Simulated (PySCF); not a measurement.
## Spinor energies of Lr⁸⁵⁺ (lawrencium, charge +85)

Start: [Ar]. Calculated with PySCF 2.14 in an uncontracted even-tempered set (17 s from 37 bohr⁻², ratio 2.4; 15 p from 48 bohr⁻², ratio 2.4; 4 d from 170 bohr⁻², ratio 2.6; 4 f from 250 bohr⁻², ratio 2.6): generalised Hartree-Fock with the X2C-1e Hamiltonian and a Gaussian nucleus; one run each with spin-orbit coupling (SO) switched off, then screened by Boettger's factors.

```tsv
spinor shell	electrons	ε, spin-free (eV)	ε, screened SO (eV)	weight of nominal j (screened SO)	rms radius, screened SO (bohr)
1s1/2	2	-162177.5	-162021.5	1.000	0.0127
2s1/2	2	-38211.7	-38164.9	1.000	0.0512
2p1/2	2	-32012.0	-37251.8	1.000	0.0423
3s1/2	2	-14967.9	-14954.2	1.000	0.126
3p1/2	2	-13188.9	-14582.1	1.000	0.118
3p3/2	4	-13188.9	-12724.1	1.000	0.136
```

**Question.** Where does 2p3/2 lie, and what is the 2p spin-orbit splitting (screened SO)?

**Answer.** At -30335.6 eV, 6916.2 eV above 2p1/2.

```tsv
quantity	spin-free	screened SO
E (hartree)	-27861.82100	-28044.42821
M_J	0	0
⟨J²⟩	0.000	0.000
⟨L²⟩	0.000	0.276
⟨S²⟩	0.000	0.276
```

Breit and QED terms are absent; they matter most for the inner s and p1/2 levels.

Densities and radii are taken from the X2C orbitals without a picture-change correction, which distorts them close to the nucleus.

Without spin-orbit coupling the j labels of p, d and f shells carry no meaning; the spin-free column gives the mean over the occupied spinors of each nl shell.
